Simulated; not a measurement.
Charge is removed step by step from the 6d down level of Og, starting from [Rn] 5f14 6d(up 5, down 5) 7s2 7p6. All-electron calculation, scalar-relativistic Kohn-Sham, PBE, spin-polarised, spherical densities, finite nucleus; Fermi nuclear charge, rms radius 6.14 fm (estimated from 0.836 A^(1/3) + 0.57 fm). Program: a radial shooting solver on a logarithmic mesh with Libxc functionals.

removed (e) = 0: E - E(0) (eV) 0.000; eigenvalue (eV) -36.095; E minus straight line (eV) 0.000
removed (e) = 0.25: E - E(0) (eV) 9.370; eigenvalue (eV) -38.930; E minus straight line (eV) -1.101
removed (e) = 0.5: E - E(0) (eV) 19.461; eigenvalue (eV) -41.858; E minus straight line (eV) -1.483
removed (e) = 0.75: E - E(0) (eV) 30.293; eigenvalue (eV) -44.869; E minus straight line (eV) -1.122
removed (e) = 1: E - E(0) (eV) 41.887; eigenvalue (eV) -47.955; E minus straight line (eV) 0.000

Removing the whole electron costs 41.887 eV by Delta-SCF, against 36.095 eV from minus the eigenvalue at the starting occupation. Slater's transition state (half an electron removed) gives 41.858 eV. Integrating minus the eigenvalue over the occupation (Janak's theorem) gives 41.913 eV. In this scalar-relativistic scheme the density is built from large components alone, so the theorem holds only approximately. The mean slope of the eigenvalue, de/dn, is 11.9 eV per electron.

Cost: 5 timed runs behind this took 0.36 s of wall time each, on one thread (processor not recorded).
